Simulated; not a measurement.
System: dihydroxy(dimethyl)silane, C₂H₈O₂Si (charge 0, singlet). SMILES: C[Si](C)(O)O

Atoms: C1, Si2, C3, O4, O5, H6, H7, H8, H9, H10, H11, H12, H13. Bonds: C1-Si2, C1-H6, C1-H7, C1-H8, Si2-C3, Si2-O4, Si2-O5, C3-H9, C3-H10, C3-H11, O4-H12, O5-H13.

Optimised bond lengths (Å) and angles (degrees) at several levels: HF/def2-TZVP with the program; B3LYP-D3(BJ)/def2-TZVP with the program; PBE0/def2-TZVP with the program.

| coordinate | HF/def2-TZVP | B3LYP-D3(BJ)/def2-TZVP | PBE0/def2-TZVP |
|---|---|---|---|
| C1-Si2 | 1.871 | [?] | 1.867 |
| C1-H6 | 1.087 | [?] | 1.094 |
| C1-H8 | 1.086 | [?] | 1.093 |
| Si2-C3 | 1.863 | [?] | 1.855 |
| Si2-O4 | 1.636 | [?] | 1.655 |
| Si2-O5 | 1.627 | [?] | 1.645 |
| C3-H11 | 1.085 | [?] | 1.092 |
| O4-H12 | 0.939 | [?] | 0.957 |
| Si2-C1-H6 | 111.6 | 111.6 | 111.7 |
| Si2-C1-H7 | 111.1 | [?] | 111.3 |
| Si2-C1-H8 | 110.8 | [?] | 110.5 |
| H6-C1-H7 | 107.8 | 107.9 | 107.9 |
| H6-C1-H8 | 107.5 | 107.5 | 107.5 |

Q: Complete the blanks.

A: 
- C1-Si2, B3LYP-D3(BJ)/def2-TZVP: 1.870
- C1-H6, B3LYP-D3(BJ)/def2-TZVP: 1.093
- C1-H8, B3LYP-D3(BJ)/def2-TZVP: 1.092
- Si2-C3, B3LYP-D3(BJ)/def2-TZVP: 1.858
- Si2-O4, B3LYP-D3(BJ)/def2-TZVP: 1.659
- Si2-O5, B3LYP-D3(BJ)/def2-TZVP: 1.649
- C3-H11, B3LYP-D3(BJ)/def2-TZVP: 1.091
- O4-H12, B3LYP-D3(BJ)/def2-TZVP: 0.959
- Si2-C1-H7, B3LYP-D3(BJ)/def2-TZVP: 111.4
- Si2-C1-H8, B3LYP-D3(BJ)/def2-TZVP: 110.6
